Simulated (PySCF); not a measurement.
Calculation: r2SCAN-D4/def2-TZVP (PySCF).

```python
import json, numpy as np
from pyscf import gto, dft
from fastk import lowrank_exchange
atoms = """
S     -1.444925    -1.354253    -0.784758
Si     0.056949    -0.240729     0.223744
S      1.791787    -0.705773    -0.910578
S     -0.352986     1.839357     0.395265
Cl     0.244759    -0.797437     2.194394
H     -2.422047    -0.876485     0.007322
H      2.565728     0.124523    -0.188051
H     -0.439267     2.010797    -0.937339
"""
def scf(charge, spin, dm0=None):
    mol = gto.M(atom=atoms, basis='def2-tzvp', ecp={}, charge=charge, spin=spin, verbose=4, max_memory=5040)
    mf = dft.KS(mol, xc='r2scan').density_fit(auxbasis="def2-universal-jkfit")
    mf.disp = 'd4'
    mf.grids.level = 4
    mf.conv_tol = 1e-8
    mf.max_cycle = 60
    mf.kernel(dm0)
    if not mf.converged:
        mf = mf.newton().run(mf.mo_coeff, mf.mo_occ).undo_soscf()
    return mf
mf = scf(0, 0)
lowrank_exchange(mf)  # same exchange matrices as the stock routine, built faster for response steps
e, occ = np.ravel(mf.mo_energy), np.ravel(mf.mo_occ)
ev = 27.211386245988
occupied, empty = np.sort(e[occ > 0]) * ev, np.sort(e[occ == 0]) * ev
print("highest occupied levels (eV):", np.round(occupied[-6:], 3))
print("lowest empty levels (eV):", np.round(empty[:6], 3))
res = dict(converged=bool(mf.converged), energy=mf.e_tot, dispersion=float(mf.get_dispersion()) if mf.do_disp() else 0.0, nlc=bool(mf.do_nlc()), nao=mf.mol.nao, cycles=mf.cycles,
           occupied=occupied[-8:].tolist(), empty=empty[:8].tolist(), dipole=mf.dip_moment().tolist(), s2=float(mf.spin_square()[0]),
           mulliken=mf.mulliken_pop(verbose=3)[1].tolist(), meta_lowdin=mf.mulliken_meta(verbose=3)[1].tolist())
mf.grids = dft.gen_grid.Grids(mf.mol).set(level=2).build()  # coarser grid for the response steps
for singlet, n in ((True, 6), (False, 3)):
    td = mf.TDA(); td.singlet = singlet; td.nstates = n; td.conv_tol = 1e-4; td.kernel(); td.analyze(verbose=3)
    res["singlets" if singlet else "triplets"] = dict(e=(td.e * ev).tolist(), converged=np.ravel(td.converged).tolist(), f=td.oscillator_strength().tolist() if singlet else None)
dm = mf.make_rdm1()
res["vertical"] = []
for charge, spin in [(1, 1)]:
    ion = scf(charge, spin, np.array([dm / 2, dm / 2]) if dm.ndim == 2 else dm.sum(0))
    res["vertical"].append(dict(charge=charge, spin=spin, energy=ion.e_tot, converged=bool(ion.converged), s2=float(ion.spin_square()[0]), homo=float(np.ravel(ion.mo_energy)[np.ravel(ion.mo_occ) > 0].max() * ev)))
json.dump(res, open("result.json", "w"))
```

Output (fastk is a local helper that only speeds up exchange builds; the second block of atomic charges is the meta-Löwdin one):

```
nuclear repulsion = 521.543804251614
number of shells = 77
number of NR pGTOs = 339
number of NR cGTOs = 203
basis = def2-tzvp
ecp = {}

******** <class 'pyscf.df.df_jk.DFRKS'> ********
method = DFRKS
initial guess = minao
damping factor = 0
level_shift factor = 0
DIIS = <class 'pyscf.scf.diis.CDIIS'>
diis_start_cycle = 1
diis_space = 8
diis_damp = 0
SCF conv_tol = 1e-08
SCF conv_tol_grad = None
SCF max_cycles = 60
direct_scf = False
XC library pyscf.dft.libxc version 7.1.2
    S. Lehtola, C. Steigemann, M. J. T. Oliveira, and M. A. L. Marques,  SoftwareX 7, 1–5 (2018)
XC functionals = r2scan
    J. W. Furness, A. D. Kaplan, J. Ning, J. P. Perdew, and J. Sun,  J. Phys. Chem. Lett. 11, 8208–8215 (2020)
    J. W. Furness, A. D. Kaplan, J. Ning, J. P. Perdew, and J. Sun,  J. Phys. Chem. Lett. 11, 9248–9248 (2020)
    J. W. Furness, A. D. Kaplan, J. Ning, J. P. Perdew, and J. Sun,  J. Phys. Chem. Lett. 11, 8208–8215 (2020)
    J. W. Furness, A. D. Kaplan, J. Ning, J. P. Perdew, and J. Sun,  J. Phys. Chem. Lett. 11, 9248–9248 (2020)
radial grids:
    Treutler-Ahlrichs [JCP 102, 346 (1995); DOI:10.1063/1.469408] (M4) radial grids

becke partition: Becke, JCP 88, 2547 (1988); DOI:10.1063/1.454033
grids dens level: 4
symmetrized grids: False
small_rho_cutoff = 0
Initial guess from minao.
tot grids = 190808
Calc dispersion correction with DFTD4.
Parameters: xc=r2scan, atm=True
init E= -1946.5787730385
  HOMO = -0.285667992671321  LUMO = -0.0761594792610047  gap/eV = 5.70102
cycle= 1 E= -1946.12537401089  delta_E= 0.453  |g|= 0.363  |ddm|= 2.46
  HOMO = -0.218116670791371  LUMO = -0.0463727731492227  gap/eV = 4.67339
cycle= 2 E= -1946.10786761426  delta_E= 0.0175  |g|= 0.451  |ddm|= 0.748
  HOMO = -0.236516192417095  LUMO = -0.0485820210646608  gap/eV = 5.11395
cycle= 3 E= -1946.15625975351  delta_E= -0.0484  |g|= 0.109  |ddm|= 0.426
  HOMO = -0.245654715229917  LUMO = -0.0571426223394731  gap/eV = 5.12968
cycle= 4 E= -1946.15921723225  delta_E= -0.00296  |g|= 0.0415  |ddm|= 0.117
  HOMO = -0.243590622004316  LUMO = -0.0546141842359269  gap/eV = 5.14231
cycle= 5 E= -1946.15969323039  delta_E= -0.000476  |g|= 0.00744  |ddm|= 0.0379
  HOMO = -0.243617729350663  LUMO = -0.0547763202788651  gap/eV = 5.13864
cycle= 6 E= -1946.15970947567  delta_E= -1.62e-05  |g|= 0.00221  |ddm|= 0.00759
  HOMO = -0.24367338900746  LUMO = -0.0548017359540935  gap/eV = 5.13946
cycle= 7 E= -1946.15971086398  delta_E= -1.39e-06  |g|= 0.000738  |ddm|= 0.00224
  HOMO = -0.243681630285168  LUMO = -0.0548121735069778  gap/eV = 5.13940
cycle= 8 E= -1946.1597110255  delta_E= -1.62e-07  |g|= 0.000103  |ddm|= 0.000731
  HOMO = -0.243677317307088  LUMO = -0.0548099685554746  gap/eV = 5.13934
cycle= 9 E= -1946.15971102818  delta_E= -2.69e-09  |g|= 3.42e-05  |ddm|= 0.000109
  HOMO = -0.243681308021044  LUMO = -0.0548130863199106  gap/eV = 5.13937
Extra cycle  E= -1946.15971102789  delta_E= 2.98e-10  |g|= 4.61e-05  |ddm|= 7.23e-05
converged SCF energy = -1946.15971102789
highest occupied levels (eV): [-9.075 -8.382 -8.235 -7.298 -7.231 -6.631]
lowest empty levels (eV): [-1.492 -0.412 -0.306 -0.177  0.199  0.357]
Calc dispersion correction with DFTD4.
Parameters: xc=r2scan, atm=True
Dipole moment(X, Y, Z, Debye): -0.22871,  1.03510, -0.55418
 ** Mulliken atomic charges  **
charge of    0S =     -0.28729
charge of    1Si =      0.55512
charge of    2S =     -0.28731
charge of    3S =     -0.27679
charge of    4Cl =     -0.22374
charge of    5H =      0.17357
charge of    6H =      0.17358
charge of    7H =      0.17286
 ** Mulliken atomic charges  **
charge of    0S =     -0.28060
charge of    1Si =      0.76083
charge of    2S =     -0.28059
charge of    3S =     -0.28427
charge of    4Cl =     -0.28879
charge of    5H =      0.12573
charge of    6H =      0.12573
charge of    7H =      0.12196
tot grids = 75032

******** <class 'pyscf.tdscf.rks.TDA'> for <class 'pyscf.df.df_jk.DFRKS'> ********
nstates = 6 singlet
deg_eia_thresh = 1.000e-03
wfnsym = None
conv_tol = 0.0001
eigh lindep = 1e-12
eigh level_shift = 0
eigh max_cycle = 100

Excitation energies (eV)
[5.18811993 5.82059654 5.85668716 6.32131048 6.41141099 6.57542674]

** Singlet excitation energies and oscillator strengths **
Excited State   1:      5.18812 eV    238.98 nm  f=0.0023
Excited State   2:      5.82060 eV    213.01 nm  f=0.0090
Excited State   3:      5.85669 eV    211.70 nm  f=0.0027
Excited State   4:      6.32131 eV    196.14 nm  f=0.0174
Excited State   5:      6.41141 eV    193.38 nm  f=0.0005
Excited State   6:      6.57543 eV    188.56 nm  f=0.0238

******** <class 'pyscf.tdscf.rks.TDA'> for <class 'pyscf.df.df_jk.DFRKS'> ********
nstates = 3 triplet
deg_eia_thresh = 1.000e-03
wfnsym = None
conv_tol = 0.0001
eigh lindep = 1e-12
eigh level_shift = 0
eigh max_cycle = 100

Excitation energies (eV)
[4.88831681 5.43074609 5.51102534]

** Triplet excitation energies and oscillator strengths **
Excited State   1:      4.88832 eV    253.63 nm  f=0.0000
Excited State   2:      5.43075 eV    228.30 nm  f=0.0000
Excited State   3:      5.51103 eV    224.97 nm  f=0.0000

nuclear repulsion = 521.543804251614
number of shells = 77
number of NR pGTOs = 339
number of NR cGTOs = 203
basis = def2-tzvp
ecp = {}

******** <class 'pyscf.df.df_jk.DFUKS'> ********
method = DFUKS
initial guess = minao
damping factor = 0
level_shift factor = 0
DIIS = <class 'pyscf.scf.diis.CDIIS'>
diis_start_cycle = 1
diis_space = 8
diis_damp = 0
SCF conv_tol = 1e-08
SCF conv_tol_grad = None
SCF max_cycles = 60
direct_scf = False
number electrons alpha = 41  beta = 40
XC library pyscf.dft.libxc version 7.1.2
    S. Lehtola, C. Steigemann, M. J. T. Oliveira, and M. A. L. Marques,  SoftwareX 7, 1–5 (2018)
XC functionals = r2scan
    J. W. Furness, A. D. Kaplan, J. Ning, J. P. Perdew, and J. Sun,  J. Phys. Chem. Lett. 11, 8208–8215 (2020)
    J. W. Furness, A. D. Kaplan, J. Ning, J. P. Perdew, and J. Sun,  J. Phys. Chem. Lett. 11, 9248–9248 (2020)
    J. W. Furness, A. D. Kaplan, J. Ning, J. P. Perdew, and J. Sun,  J. Phys. Chem. Lett. 11, 8208–8215 (2020)
    J. W. Furness, A. D. Kaplan, J. Ning, J. P. Perdew, and J. Sun,  J. Phys. Chem. Lett. 11, 9248–9248 (2020)
radial grids:
    Treutler-Ahlrichs [JCP 102, 346 (1995); DOI:10.1063/1.469408] (M4) radial grids

becke partition: Becke, JCP 88, 2547 (1988); DOI:10.1063/1.454033
grids dens level: 4
symmetrized grids: False
small_rho_cutoff = 0
tot grids = 190808
Calc dispersion correction with DFTD4.
Parameters: xc=r2scan, atm=True
init E= -1946.15949544294
  alpha nocc = 41  HOMO = -0.243676052966251  LUMO = -0.0548089084178898
  beta  nocc = 40  HOMO = -0.265729883753547  LUMO = -0.243676052966253

WARN: HOMO -0.243676052966251 >= LUMO -0.243676052966253

cycle= 1 E= -1945.80295390654  delta_E= 0.357  |g|= 0.162  |ddm|= 0.572
  alpha nocc = 41  HOMO = -0.4776880336447  LUMO = -0.271153597197891
  beta  nocc = 40  HOMO = -0.476058112449191  LUMO = -0.464261631882011
  HOMO = -0.476058112449  LUMO = -0.464261631882  gap/eV = 0.32100
cycle= 2 E= -1945.76236481731  delta_E= 0.0406  |g|= 0.288  |ddm|= 0.578
  alpha nocc = 41  HOMO = -0.46171333473123  LUMO = -0.245745197240179
  beta  nocc = 40  HOMO = -0.461378943755019  LUMO = -0.43696717288874
  HOMO = -0.461378943755  LUMO = -0.436967172889  gap/eV = 0.66428
cycle= 3 E= -1945.81526538276  delta_E= -0.0529  |g|= 0.115  |ddm|= 0.465
  alpha nocc = 41  HOMO = -0.455061688757578  LUMO = -0.240184548118101
  beta  nocc = 40  HOMO = -0.450081301626895  LUMO = -0.429608909414421
  HOMO = -0.450081301627  LUMO = -0.429608909414  gap/eV = 0.55708
cycle= 4 E= -1945.81759575789  delta_E= -0.00233  |g|= 0.0859  |ddm|= 0.234
  alpha nocc = 41  HOMO = -0.456096609374122  LUMO = -0.239349300135093
  beta  nocc = 40  HOMO = -0.452421700443921  LUMO = -0.42879229916228
  HOMO = -0.452421700444  LUMO = -0.428792299162  gap/eV = 0.64299
cycle= 5 E= -1945.82222121289  delta_E= -0.00463  |g|= 0.0477  |ddm|= 0.192
  alpha nocc = 41  HOMO = -0.455575728730129  LUMO = -0.238257426573316
  beta  nocc = 40  HOMO = -0.449175422543974  LUMO = -0.426520003590282
  HOMO = -0.449175422544  LUMO = -0.42652000359  gap/eV = 0.61649
cycle= 6 E= -1945.82426781841  delta_E= -0.00205  |g|= 0.0067  |ddm|= 0.0712
  alpha nocc = 41  HOMO = -0.455793077387818  LUMO = -0.238013877609969
  beta  nocc = 40  HOMO = -0.448791730314261  LUMO = -0.426227311884559
  HOMO = -0.448791730314  LUMO = -0.426227311885  gap/eV = 0.61401
cycle= 7 E= -1945.82424001354  delta_E= 2.78e-05  |g|= 0.00834  |ddm|= 0.0172
  alpha nocc = 41  HOMO = -0.455983883675454  LUMO = -0.238237389401998
  beta  nocc = 40  HOMO = -0.44886696663274  LUMO = -0.426225822915302
  HOMO = -0.448866966633  LUMO = -0.426225822915  gap/eV = 0.61610
cycle= 8 E= -1945.82420153782  delta_E= 3.85e-05  |g|= 0.0102  |ddm|= 0.0287
  alpha nocc = 41  HOMO = -0.456155401853969  LUMO = -0.238414152883909
  beta  nocc = 40  HOMO = -0.448950706114829  LUMO = -0.426250108539152
  HOMO = -0.448950706115  LUMO = -0.426250108539  gap/eV = 0.61771
cycle= 9 E= -1945.82429973171  delta_E= -9.82e-05  |g|= 0.00165  |ddm|= 0.0183
  alpha nocc = 41  HOMO = -0.456240487543343  LUMO = -0.23844426335133
  beta  nocc = 40  HOMO = -0.44898392845908  LUMO = -0.426275866239299
  HOMO = -0.448983928459  LUMO = -0.426275866239  gap/eV = 0.61792
cycle= 10 E= -1945.82430154165  delta_E= -1.81e-06  |g|= 0.000639  |ddm|= 0.00197
  alpha nocc = 41  HOMO = -0.456245919999737  LUMO = -0.238447373364728
  beta  nocc = 40  HOMO = -0.448952783523405  LUMO = -0.426233155717178
  HOMO = -0.448952783523  LUMO = -0.426233155717  gap/eV = 0.61823
cycle= 11 E= -1945.82430184397  delta_E= -3.02e-07  |g|= 0.000142  |ddm|= 0.00077
  alpha nocc = 41  HOMO = -0.456238501494239  LUMO = -0.238440274633572
  beta  nocc = 40  HOMO = -0.44894661624757  LUMO = -0.426222184980183
  HOMO = -0.448946616248  LUMO = -0.42622218498  gap/eV = 0.61836
cycle= 12 E= -1945.82430185933  delta_E= -1.54e-08  |g|= 5.86e-05  |ddm|= 0.000218
  alpha nocc = 41  HOMO = -0.45624558181229  LUMO = -0.238445647313945
  beta  nocc = 40  HOMO = -0.448952762096357  LUMO = -0.426227540090116
  HOMO = -0.448952762096  LUMO = -0.42622754009  gap/eV = 0.61838
cycle= 13 E= -1945.82430186133  delta_E= -2e-09  |g|= 2.89e-05  |ddm|= 7.48e-05
  alpha nocc = 41  HOMO = -0.456244218694836  LUMO = -0.238446396574304
  beta  nocc = 40  HOMO = -0.448950764941163  LUMO = -0.426228916453803
  HOMO = -0.448950764941  LUMO = -0.426228916454  gap/eV = 0.61829
Extra cycle  E= -1945.82430185336  delta_E= 7.96e-09  |g|= 9.77e-05  |ddm|= 0.000178
converged SCF energy = -1945.82430185336  <S^2> = 0.75577863  2S+1 = 2.0057703
```

Cost: roughly 11 core-minutes.
